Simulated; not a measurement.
Values are calculated unless marked as measured or tabulated.
Rn VI, configuration [Hg] 6p1. Level of theory: Dirac Kohn-Sham, LDA (Slater exchange, Perdew-Wang correlation), spin-unpolarised, spherical densities, finite nucleus; open shells are shared between the two j in proportion to 2j + 1; Fermi nuclear charge, rms radius 5.6915 fm (a radial shooting solver on a logarithmic mesh with Libxc functionals).

Unscreened Slater integrals over Kohn-Sham orbitals (hartree). Large and small components are both included.

\begin{tabular}{lr}
integral & value \\ \hline
F0(6p3/2,6p3/2) & 0.43483 \\
F2(6p3/2,6p3/2) & 0.24083 \\
F0(6p3/2,6p1/2) & 0.45267 \\
G2(6p3/2,6p1/2) & 0.24148 \\
F0(6p3/2,6s1/2) & 0.47098 \\
G1(6p3/2,6s1/2) & 0.28992 \\
F0(6p3/2,5d5/2) & 0.52384 \\
F2(6p3/2,5d5/2) & 0.18242 \\
G1(6p3/2,5d5/2) & 0.060558 \\
G3(6p3/2,5d5/2) & 0.056837 \\
F0(6p1/2,6p1/2) & 0.47433 \\
F0(6p1/2,6s1/2) & 0.49697 \\
G1(6p1/2,6s1/2) & 0.34198 \\
F0(6p1/2,5d5/2) & 0.56354 \\
G3(6p1/2,5d5/2) & 0.079767 \\
F0(6s1/2,6s1/2) & 0.52472 \\
F0(6s1/2,5d5/2) & 0.61091 \\
G2(6s1/2,5d5/2) & 0.12445 \\
F0(5d5/2,5d5/2) & 0.83679 \\
F2(5d5/2,5d5/2) & 0.44294 \\
F4(5d5/2,5d5/2) & 0.29943 \\
\end{tabular}

The run behind this took 0.21 s of wall time on one thread (processor not recorded).
